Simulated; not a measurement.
Reactions of AlH8NSi2, SMILES `[AlH2][NH][SiH2][SiH3]`.

Computed with an electronic-structure code on PBE0-D4/def2-TZVP structures; ΔE is electronic, products minus reactants. CCSD(T)/CBS adds triple-zeta CCSD(T) − MP2 to the extrapolated MP2 energy (def2 sets, frozen cores). This one scheme is used for every species. Functionals use def2-TZVPP. For Ge outer-core shells are correlated without core-valence functions, which leaves a few kJ/mol of doubt a bond. Scalar relativity is left out up to krypton. Each species was taken in one conformer, which may not be the lowest.

| reaction | r2SCAN-D4 (kJ/mol) | ωB97M-V (kJ/mol) | B2PLYP (kJ/mol) | CCSD(T)/CBS(def2) (kJ/mol) |
| --- | --- | --- | --- | --- |
| `[AlH2][NH][SiH2][SiH3]` + `C[O][Al]([OH])[F]` → `C[O][Al]([F])[O][SiH3]` + `[AlH2][NH][SiH3]` | -103 | -112 | -115 | -110 |
| `[AlH2][NH][SiH2][SiH3]` + `CO[SiH](N)O` → `CO[SiH](N)O[SiH3]` + `[AlH2][NH][SiH3]` | -101 | -111 | -112 | -109 |
| `[AlH2][NH][SiH2][SiH3]` + `C=C(F)[SiH3]` → `C=C(F)[SiH2][AlH2]` + `N[SiH2][SiH3]` | 106 | 111 | 113 | 108 |
| `[AlH2][NH][SiH2][SiH3]` + `C=CC(C)=S` → `C=C[SiH2][SiH3]` + `CC(=S)[NH][AlH2]` | 26 | 29 | 31 | 35 |
| `[AlH2][NH][SiH2][SiH3]` + `BN=C` → `C=[N][AlH2]` + `BN[SiH2][SiH3]` | 17 | 8 | 8 | 8 |
| `[AlH2][NH][SiH2][SiH3]` + `[OH][GeH3]` → `[AlH2][NH][SiH2][GeH3]` + silanol | -80 | -84 | -82 | -84 |
| `[AlH2][NH][SiH2][SiH3]` + `N[SiH2]S[SiH2]F` → `N[SiH2][S][AlH2]` + `F[SiH2]N[SiH2][SiH3]` | -25 | -27 | -26 | -28 |
| `[AlH2][NH][SiH2][SiH3]` + `CCC=S` → `[SiH3][SiH2]CC=S` + `C[NH][AlH2]` | 81 | 84 | 88 | 88 |
| `[AlH2][NH][SiH2][SiH3]` + `C1=NCO1` → `[AlH2][NH][SiH3]` + `[SiH3]C1=NCO1` | 8 | -1 | -1 | 2 |
| `[AlH2][NH][SiH2][SiH3]` + `COB[SiH3]` → `COB[SiH2][SiH3]` + `[AlH2][NH][SiH3]` | -12 | -11 | -11 | -11 |

Largest T1 diagnostic: 0.017, for `CC(=S)[NH][AlH2]`.

Wall times of runs on species here (6 to 15 atoms): PBE0-D4/def2-TZVPP single point (28 runs), 0.4 to 7.5 s each on 2 to 4 threads, plus one NVIDIA H100 GPU for 2 of the runs; PBE0-D4/def2-TZVP vibrational analysis (16 runs), 11 s to 4 min each on 2 to 4 threads. They ran on various AMD EPYC, Arm Neoverse and Intel Xeon processors (where recorded). Some hosts and some GPUs were shared with other jobs. The program was a development build.
